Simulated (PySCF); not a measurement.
## How good is the calculation?

Bonds (- single, = double, # triple, : aromatic): C1-O2, O2-C3, C3:C4, C4:C5, C5:C6, C6-C7, C7-C8, C7=O9, C6:C10, C10:C11, C11:C3. C1 carries H12, H13, H14; C4 carries H15; C5 carries H16; C8 carries H17, H18, H19; C10 carries H20; C11 carries H21.

All values are calculated (PySCF 2.14.0 with density-fitted response routines): GFN2-xTB structure, NMR shieldings at PBE0/pcSseg-1/GIAO. No solvent model, no relativistic terms, a single conformation, equivalent nuclei averaged.

Reference values: measured (solution, CH3CN, 313 K; J.-C. Zhuo, Molecules 4 (1999) 320).
| atoms | quantity | reference | computed | computed, scaled |
| --- | --- | --- | --- | --- |
| O9 | δ ¹⁷O vs H2O (external) | 533.2 | – | 535.3 |
| O2 | δ ¹⁷O vs H2O (external) | 59.9 | – | 66.8 |

Computed shifts are σ(ref) − σ with the named reference compound (TMS for H and C) calculated as an isolated molecule at the same level. The measured values may be among those fitted. Shieldings were converted by a linear fit to measured shifts: ¹⁷O: δ = 266.70 − 0.911σ (rms 10.7 ppm, 155 shifts, 12.2 ppm with the 3 outliers that the fit left out vs liquid water, solution or neat liquid). Occasional misses reach two or three times the rms, and more in compound classes unlike the fitted ones.

Time and hardware: the PBE0/pcSseg-1 NMR shielding run behind this (21 atoms in its input) needed 49 s of wall time on one thread (processor not recorded).
